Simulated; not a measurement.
Ionisation ladder of technetium, from Tc I to Tc X. Each ion is in the ground configuration listed by NIST, and IE = E(next ion) - E(this ion). All-electron calculation, Dirac Kohn-Sham, BLYP, spin-unpolarised, spherical densities, finite nucleus; open shells fill j = l - 1/2 first; Fermi nuclear charge, rms radius 4.4112 fm. Program: a radial shooting solver on a logarithmic mesh with Libxc functionals.

species      configuration  E (hartree)  IE, Delta-SCF (eV)  IE, NIST (eV)       kind  error (eV)
Tc I          [Kr] 4d5 5s2  -4286.77499               8.105          7.119       exp.      +0.985
Tc II         [Kr] 4d5 5s1  -4286.47715              14.946         15.260  semi-emp.      -0.314
Tc III            [Kr] 4d5  -4285.92789              28.389         29.550  semi-emp.      -1.161
Tc IV             [Kr] 4d4  -4284.88461              42.042             41     theory      +1.042
Tc V              [Kr] 4d3  -4283.33959              56.609             57     theory      -0.391
Tc VI             [Kr] 4d2  -4281.25926              72.233             72     theory      +0.233
Tc VII            [Kr] 4d1  -4278.60473              88.807             88     theory      +0.807
Tc VIII               [Kr]  -4275.34112              150.91            150     theory        +0.9
Tc IX    [Ar] 3d10 4s2 4p5  -4269.79530              171.35            169     theory        +2.4
Tc X     [Ar] 3d10 4s2 4p4  -4263.49828              192.33            190     theory        +2.4

Reference values: NIST Atomic Spectra Database (exp. = measured, semi-emp. = semi-empirical, theory = theoretical value adopted there). The ionisation energy per charge of the ion left behind rises most, in proportion, at Tc VIII ([Kr]), from 12.687 to 18.864 eV. Against the entries that are not theoretical the mean signed error is +2.6 % and the largest +13.8 %. Spin polarisation and multiplet splitting are left out, so open shells lie too high by an amount that depends on their filling.

Beside tabulated values, note that spin-unpolarised runs miss the spin-polarisation part of the exchange energy of open shells.

Time and hardware: 11 timed runs behind this took 0.1 to 2.9 s of wall time each (median 0.1 s), on one thread (processor not recorded).
